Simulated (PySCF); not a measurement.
## What settings do to a single point of [Gd(C4H4)(OH)2]−

The sound run of [Gd(C4H4)(OH)2]− (singlet in the valence; each metal's 4f electrons, 7 of them, lie in its core potential, out of spins and levels) uses PySCF 2.14.0, RKS r2SCAN, Gd lcecp-1-SVP with ECP53, C def2-SVP, H def2-SVP, O def2-SVP; non-relativistic Hamiltonian with scalar-relativistic core potentials where named; density fitting; no spin-orbit coupling, grid (50, 194), threshold 1e-8 Eh and 55 cycles, at the relaxed geometry:

```xyz
13

Gd   -0.2227    0.0404   -0.3599
C     0.9405    0.5522    2.0379
C    -0.5007    0.8597    1.9693
C    -0.7682   -0.6279    1.9697
C     0.6897   -0.8419    2.0381
H     1.8476    1.1547    1.8706
H    -1.0706    1.6360    2.4979
H    -1.5732   -1.1568    2.4981
H     1.3297   -1.7231    1.8714
O     1.6321   -0.2910   -1.4290
H     2.5675   -0.4616   -1.2885
O    -1.9018    0.3333   -1.6589
H    -2.7145    0.4771   -2.1452
```

There Gd1 has a Mulliken charge of 0.65 e and the dipole about the centre of mass is 3.54 D. Each run below changes one thing and starts from free metal ions and neutral atoms unless it says otherwise; with 55 cycles, smearing, a level shift and second-order steps follow where DIIS fails, and their cycles count. Energy shifts count from the sound run. On f atoms grids over 110 angular points are at least (60, 302).

| change | outcome | cycles | energy shift (eV) | largest force component (eV/Å) | charge on Gd1 (e) | dipole about the centre of mass (D) |
| --- | --- | --- | --- | --- | --- | --- |
| start from a density of up to 30 smeared cycles (not counted) | converged | 9 | 0.0000 | 0.01 | 0.65 | 3.54 |
| grid (99, 590) | converged | 13 | -0.0030 | 0.03 | 0.65 | 3.54 |
| all coordinates × 1.12 | converged | 14 | 4.56 | 4.11 | 0.77 | 3.52 |

How does the run with this change end: charge changed by +4, spin kept, limit 78 cycles?

outcome not converged, cycles 78.

Forces carry noise of the integration grid, about 0.01 to 0.03 eV/Å.

No frequency check is given that shows the relaxed geometry to be a minimum. An lcecp potential fixes the number of 4f electrons, so in runs with it no electron can move into or out of that shell.

Cost: 6 timed runs behind this (inputs of 13 atoms; 1 unconverged or failed) lasted 25 s to 7.8 min of wall time each (median 1.7 min), on 4 threads of AMD EPYC (Zen 3). The hosts were shared with other jobs, which can slow a run.
